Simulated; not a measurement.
Lr XLII, 62 electrons, occupied as [Kr] 4d10 4f14 5s2.

All-electron calculation, Dirac Kohn-Sham, BLYP, spin-unpolarised, spherical densities, finite nucleus; Fermi nuclear charge, rms radius 5.95 fm (estimated from 0.836 A^(1/3) + 0.57 fm). Program: a radial shooting solver on a logarithmic mesh with Libxc functionals.

Energy parts (eV):
part                       energy
total                 -1002719.66
kinetic                1325965.26
electron-nucleus      -2582557.87
Hartree                 268453.29
exchange-correlation    -14580.34

Orbitals (lengths in bohr, moments of r in powers of bohr; r(90%) holds 90 % of the orbital's charge):
| orbital | occ. | eigenvalue (eV) | r(90%) | small-component weight |
|---|---|---|---|---|
| 1s1/2 | 2 | -154766.6 | 0.0215 | 1.67e-01 |
| 2s1/2 | 2 | -31423.99 | 0.0752 | 4.03e-02 |
| 2p1/2 | 2 | -30533.27 | 0.0643 | 4.07e-02 |
| 2p3/2 | 4 | -23694.95 | 0.0800 | 3.25e-02 |
| 3s1/2 | 2 | -9263.559 | 0.183 | 1.41e-02 |
| 3p1/2 | 2 | -8843.348 | 0.175 | 1.41e-02 |
| 3p3/2 | 4 | -7214.358 | 0.203 | 1.17e-02 |
| 3d3/2 | 4 | -6556.307 | 0.181 | 1.16e-02 |
| 3d5/2 | 6 | -6249.975 | 0.188 | 1.11e-02 |
| 4s1/2 | 2 | -3503.446 | 0.376 | 5.46e-03 |
| 4p1/2 | 2 | -3304.508 | 0.375 | 5.38e-03 |
| 4p3/2 | 4 | -2843.191 | 0.426 | 4.48e-03 |
| 4d3/2 | 4 | -2530.727 | 0.423 | 4.27e-03 |
| 4d5/2 | 6 | -2448.570 | 0.437 | 4.07e-03 |
| 4f5/2 | 6 | -2040.429 | 0.418 | 3.75e-03 |
| 4f7/2 | 8 | -2016.381 | 0.424 | 3.67e-03 |
| 5s1/2 | 2 | -1756.960 | 0.686 | 2.36e-03 |

The highest occupied level is 5s1/2 at -1757.0 eV. For comparison, the ionisation energy in NIST's Atomic Spectra Database is 1760 eV (theoretical). In exact Kohn-Sham theory the highest level is minus the ionisation energy, but local and semilocal functionals leave it too shallow, through self-interaction and a potential that decays too fast; potentials with the right tail come closer.

Cost: the calculation behind this took 0.12 s of wall time on one thread (processor not recorded).
